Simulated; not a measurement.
H3BN, SMILES `B[NH+]` (charge 1, multiplicity 3).

Z-matrix (Å, degrees):
```
B
N 1 1.4576
H 2 1.0277 1 161.89
H 1 1.1921 2 118.64 3 -179.96
H 1 1.2022 4 126.76 2 -180.00
```
Charge +1, spin multiplicity 3.

Question: Give the CASSCF energy and the corrected energy for SC-NEVPT2@CASSCF(2e,2o)/cc-pVTZ // PBE0-D3(BJ)/def2-TZVP.

Answer: 
The CASSCF energy is -80.5274 Ha and the corrected energy is -80.7588 Ha.
